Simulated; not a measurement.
Final energies of GeI2 in kcal/mol relative to the state "singlet", each level at its own relaxed geometry (unnamed code in def2-TZVP with def2 ECPs; open shells unrestricted; singlets unrestricted at PBE, unrestricted at r2SCAN, unrestricted at B3LYP (VWN5), unrestricted at PBE0). Multiplicity 5 is not shown (unconverged, doubtful, dissociated or too high). These are local relaxations, not a global search.

The multiplicity alone is fixed; the levels may sit in different spatial states of the open shells.

The structure taken as zero, at PBE0/def2-TZVP with def2 ECPs:

```xyz
3

Ge    -0.0064     0.0041     1.0683
I      1.0126    -1.7158    -0.5216
I     -1.0061     1.7118    -0.5467
```
Charge 0, spin multiplicity 1.

```
state                         ends at PBE0 as   PBE  r2SCAN  B3LYP (VWN5)  PBE0
-------  ------------------------------------  ----  ------  ------------  ----
triplet  bonds of the start, bent, 122° (C2v)  45.9    42.5          46.7  43.8
singlet  bonds of the start, bent, 102° (C2v)   0.0     0.0           0.0   0.0
```

Spin–orbit coupling is left out, which matters for heavy atoms.
